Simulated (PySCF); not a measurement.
These compounds are isomers of formula C7H8N2O.

A. SMILES C=CCn1nccc1C=O
B. SMILES CC(=O)c1ccnnc1C
C. SMILES C1C(C#N)=C[C@@H](C)N1C=O
D. `n1cc(C(C)=O)c(C)cn1`
E. `O=Cc1ccnn1C1CC1`

Spectrum 1. ¹³C{¹H} NMR (computed): δ 208.6 (C), 159.9 (C), 155.5 (CH), 133.4 (C), 126.4 (CH), 32.3 (CH3), 26.1 (CH3).

Spectrum 2. ¹³C{¹H} NMR (computed): δ 207.4 (C), 159.9 (CH), 150.9 (CH), 140.7 (C), 134.0 (C), 32.1 (CH3), 21.1 (CH3).

Spectrum 3. ¹³C{¹H} NMR (computed): δ 184.6 (CH), 144.4 (C), 141.6 (CH), 122.3 (CH), 32.0 (CH), 12.8 (CH2).

Spectrum 4. ¹³C{¹H} NMR (computed): δ 183.8 (CH), 143.2 (C), 142.6 (CH), 142.1 (CH), 128.2 (CH2), 123.3 (CH), 57.1 (CH2).

Spectrum 5. ¹³C{¹H} NMR (computed): δ 161.5 (CH), 160.1 (CH), 118.7 (C), 115.6 (C), 64.7 (CH), 56.8 (CH2), 20.1 (CH3).

Method: σ from GIAO-PBE0/pcSseg-1, GFN2-xTB structure, in PySCF (fast rotation and ring inversion assumed for equivalent nuclei, non-relativistic, no solvent model, one conformer).

Referencing at the same level of theory: ¹³C (σ = 186.93 ppm) vs TMS. Shifts are as computed. Against solution values, carbons near 30 ppm lie about +3 ppm off and those near 130 ppm about +5 ppm. Of 1211 compounds with measured shifts, 218 miss one by over three times the rms of a fit or turn the order of signals round; such compounds aren't used in these exercises.

**Question.** Which spectrum belongs to which compound?

**Answer.** 1–B, 2–D, 3–E, 4–A, 5–C.

- Spectrum 1 (B): 7 ¹³C signals; δC 208.6 is a ketone carbonyl carbon; δC 155.5 is an aromatic CH next to a ring nitrogen.
- Spectrum 2 (D): 7 ¹³C signals; δC 207.4 is a ketone carbonyl carbon; δC 159.9 is an aromatic CH next to a ring nitrogen.
- Spectrum 3 (E): 6 ¹³C signals; δC 184.6 is an aldehyde carbonyl carbon; δC 141.6 is an aromatic CH next to a ring nitrogen.
- Spectrum 4 (A): 7 ¹³C signals; δC 183.8 is an aldehyde carbonyl carbon; δC 142.6 is an alkene CH.
- Spectrum 5 (C): 7 ¹³C signals; δC 161.5 is an amide carbonyl carbon; δC 160.1 is an alkene CH.

Cost: 5 timed runs behind this (PBE0/pcSseg-1 NMR shielding; inputs of 18 atoms) needed 32 s to 2.2 min of wall time each (median 47 s), on one thread of Arm Neoverse V2 (where recorded). Some hosts were shared, so the times are rough.
